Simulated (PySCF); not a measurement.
Electron correlation in Be (beryllium, neutral)

[He] 2p2, high-spin 3P determinant (an excited configuration). Calculation: PySCF 2.14, in dyall-av3z (15s9p4d2f, 76 functions); the non-relativistic Hamiltonian (point nucleus). Frozen: 1s2; 2 electrons correlated; the 10 highest virtual orbitals of each spin left out.

With two correlated electrons CCSD is exact within the correlated space (frozen core and kept virtual orbitals).

```csv
level,correlation energy (mhartree)
CCSD,-9.15
```

Diagnostics: T1 = 0.0037, D1 = 0.0053, largest double amplitude 0.042.

Cost of the coupled-cluster step: 3 s of wall time on 1 thread of Neoverse-V2 (shared host), for 2 correlated electrons.
